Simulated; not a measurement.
Results at the PBE0-D4/def2-TZVP geometry: LUMO energy (ωB97M-V/def2-TZVPP) 0.78 eV; HOMO energy (ωB97M-V/def2-TZVPP) -9.66 eV; HOMO–LUMO gap (PBE/def2-TZVPP) 4.01 eV.

Each molecule was computed in one conformer, which needn't be the lowest.

Question: Which molecule gave them?
A. `[SiH3][AlH][SnH3]`
B. `[OH][Ge]1([F])[CH2][S]1`
C. `F[C]1(S)[O][GeH2]1`
D. `N/C(O)=C\O`

Answer: B. The others give `F[C]1(S)[O][GeH2]1`: 0.38, -9.04, 3.56; `[SiH3][AlH][SnH3]`: -0.86, -9.05, 2.98; `N/C(O)=C\O`: 2.24, -7.97, 4.47.

Wall times of runs on species here: PBE0-D4/def2-TZVP vibrational analysis (2 runs), 2.4 to 2.8 min each. They ran on 2 to 4 threads of Arm Neoverse N1 or Arm Neoverse V2. Shared hosts; development build.
